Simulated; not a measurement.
Reaction (substitution at a C–C bond): `CC[O][GeH]([F])[F]` + `C[O][SnH]([OH])[Cl]` → `C[O][SnH]([Cl])[O]C` + `C[O][GeH]([F])[F]`

Program: an electronic-structure code. Geometries: PBE0-D4/def2-TZVP. ΔE: electronic, gas phase. CCSD(T)/CBS adds triple-zeta CCSD(T) − MP2 to the extrapolated MP2 energy (def2 sets, frozen cores). Functionals use def2-TZVPP. B3LYP here is the variant with VWN-RPA as its local correlation; programs differ in this. def2 core potentials past Kr. For Ge, Sn outer-core shells are correlated without core-valence functions, which leaves a few kJ/mol of doubt a bond. Scalar relativity is left out up to krypton. One conformer a species, not always the lowest.

```csv
level,ΔE (kJ/mol),difference from CCSD(T)/CBS
PBE-D4,61.3,-3.1
PBE0-D4,64.0,-0.4
B3LYP-D4,56.9,-7.5
ωB97X-V,60.1,-4.3
PBE,63.0,-1.4
r2SCAN,64.2,-0.2
PBE0,65.6,1.2
SCS-MP2/def2-TZVPP,63.3,-1.1
CCSD/def2-TZVPP,63.9,-0.5
CCSD(T)/def2-TZVPP,63.6,-0.8
HF/def2-QZVPP,58.3,-6.1
MP2/def2-QZVPP,68.3,3.9
SCS-MP2/def2-QZVPP,64.0,-0.4
HF/CBS(def2),58.2,-6.2
MP2/CBS(def2),68.7,4.3
CCSD/CBS(def2),64.6,0.2
CCSD(T)/CBS,64.4,0
```

Largest T1 diagnostic among the species: 0.013.

In def2-TZVPP, CCSD(T) changes the Hartree–Fock value by +5.2 kJ/mol (the triples alone add −0.2 kJ/mol) and MP2 changes it by +9.5 kJ/mol.

CCSD(T)/CBS has its own doubt, a few kJ/mol and more with outer-core shells, so smaller differences from it don't rank the levels.

Wall-clock times of runs on species here (9 to 13 atoms): PBE-D4/def2-TZVPP single point (4 runs), 3.2 to 17 s each on 2 to 4 threads, plus one NVIDIA H100 GPU for 2 of the runs; PBE0-D4/def2-TZVP vibrational analysis (2 runs), 2.6 to 3.4 min each on 2 to 4 threads, plus one NVIDIA H100 GPU for one of the runs. They ran on AMD EPYC 7R13 or Arm Neoverse N1 (where recorded). Some hosts and some GPUs were shared with other jobs. The program was a development build.
